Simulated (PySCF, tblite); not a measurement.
Isomers of C8H14NP, one GFN2-xTB conformer each. Single-point energies are computed at PBE0/pcSseg-1 (PySCF, gas phase, no added dispersion term), electronic only.

Task: Rank them by PBE0/pcSseg-1 energy, lowest first (kcal/mol).
A. `[CH3:1][C:2]#[C:3]/[P:4]=[C:5](/[CH2:6][CH3:7])[N:8]([CH3:9])[CH3:10]` with P4–C5–C6–C7 -114°
B. `[CH:1]#[C:2][P:3]([C:4](=[CH2:5])[CH3:6])[N:7]([CH3:8])[CH2:9][CH3:10]` with C2–P3–C4–C5 -129°, C2–P3–N7–C8 62°, P3–N7–C9–C10 155°
C. `[CH2:1]=[CH:2][C:3]1=[C:4]([CH3:5])[P:6]([NH:7][CH3:8])[CH2:9][CH2:10]1` with C1–C2–C3–C4 -171°, C4–P6–N7–C8 171°, C3–C4–P6–N7 123°, C4–P6–C9–C10 -25°, P6–C9–C10–C3 27°, C2–C3–C10–C9 165°
D. `[CH3:1][C:2]#[C:3][P:4]1(=[N:5][CH3:6])[CH2:7][CH2:8][CH2:9][CH2:10]1` with C3–P4–C7–C8 109°, P4–C7–C8–C9 -33°, C7–C8–C9–C10 51°, C8–C9–C10–P4 -43°
E. `[CH3:1][P:2]([CH2:3][C:4]#[N:5])[CH:6]1[CH2:7][CH2:8][CH2:9][CH2:10]1` with C1–P2–C3–C4 -56°, C1–P2–C6–C7 162°, P2–C6–C7–C8 142°, C6–C7–C8–C9 -39°, C7–C8–C9–C10 42°, C8–C9–C10–C6 -28°
F. `[CH2:1]=[CH:2][C@@H:3]1[C@@H:4]([CH3:5])[P@@:6]1(=[NH:7])/[CH:8]=[CH:9]/[CH3:10]` with C1–C2–C3–C4 -145°, C4–P6–C8–C9 -145°
G. `[CH3:1][CH:2]([CH3:3])[P:4]([CH2:5][C:6]#[N:7])[CH:8]1[CH2:9][CH2:10]1` with C1–C2–P4–C5 -73°, C2–P4–C5–C6 -167°, C2–P4–C8–C9 -105°

Result: E (0.0), C (13.7), G (22.2), D (48.3), A (53.7), F (58.1), B (65.3).

As drawn, the lowest has a C≡N group, which the highest lacks; the highest has a C≡C bond and a C=C bond outside aromatic rings, which the lowest lacks. GFN2-xTB itself gives, in the same order: 0.0, 4.8, 24.3, 21.9, 40.1, 49.5, 44.8. Both levels put the same isomer lowest; measured from each level's own lowest isomer, the values differ by up to 26.4 kcal/mol (CC#CP1(=NC)CCCC1: 21.9 against 48.3).

Task: Which frontier levels, dipoles and rotational constants go with these structures?

Result: 
```json
{"SMILES": "CP(CC#N)C1CCCC1", "HOMO (eV, PBE0/pcSseg-1)": "-7.11", "LUMO (eV)": "0.31", "dipole (D)": "2.66", "A, B, C (MHz)": "1773, 807.2, 673.2"}
{"SMILES": "C=CC1=C(C)P(NC)CC1", "HOMO (eV, PBE0/pcSseg-1)": "-6.01", "LUMO (eV)": "-0.90", "dipole (D)": "1.50", "A, B, C (MHz)": "2316, 705.7, 586.2"}
{"SMILES": "CC(C)P(CC#N)C1CC1", "HOMO (eV, PBE0/pcSseg-1)": "-7.21", "LUMO (eV)": "0.41", "dipole (D)": "4.58", "A, B, C (MHz)": "1483, 916.3, 603.9"}
{"SMILES": "CC#CP1(=NC)CCCC1", "HOMO (eV, PBE0/pcSseg-1)": "-5.72", "LUMO (eV)": "0.12", "dipole (D)": "3.65", "A, B, C (MHz)": "1297, 879.7, 632.7"}
{"SMILES": "CC#C/P=C(/CC)N(C)C", "HOMO (eV, PBE0/pcSseg-1)": "-5.19", "LUMO (eV)": "-0.73", "dipole (D)": "3.94", "A, B, C (MHz)": "1942, 651.5, 525.9"}
{"SMILES": "C=C[C@@H]1[C@@H](C)[P@@]1(=N)/C=C/C", "HOMO (eV, PBE0/pcSseg-1)": "-5.96", "LUMO (eV)": "-0.71", "dipole (D)": "3.62", "A, B, C (MHz)": "1711, 630.5, 586.7"}
{"SMILES": "C#CP(C(=C)C)N(C)CC", "HOMO (eV, PBE0/pcSseg-1)": "-5.83", "LUMO (eV)": "-0.57", "dipole (D)": "1.03", "A, B, C (MHz)": "1324, 1003, 721.2"}
```

Task: What happens when harmonic zero-point energies from GFN2-xTB frequencies are added?

Result: 
```csv
SMILES,ZPE (kcal/mol),electronic (kcal/mol),with ZPE (kcal/mol)
CP(CC#N)C1CCCC1,126.9,0.0,0.0
C=CC1=C(C)P(NC)CC1,125.7,13.7,12.4
CC(C)P(CC#N)C1CC1,125.3,22.2,20.5
CC#CP1(=NC)CCCC1,125.1,48.3,46.5
CC#C/P=C(/CC)N(C)C,125.0,53.7,51.8
C=C[C@@H]1[C@@H](C)[P@@]1(=N)/C=C/C,123.2,58.1,54.4
C#CP(C(=C)C)N(C)CC,123.7,65.3,62.1
```

The zero-point energies span 3.7 kcal/mol. The order is unchanged.

Wall-clock times with 24 atoms in the input, where recorded: PBE0/pcSseg-1 NMR shielding in PySCF (7 runs), 52 to 75 s each. They ran on one thread of Arm Neoverse V1 or Arm Neoverse V2 (where recorded). The times give a sense of scale. Some hosts were shared, so the times are rough.
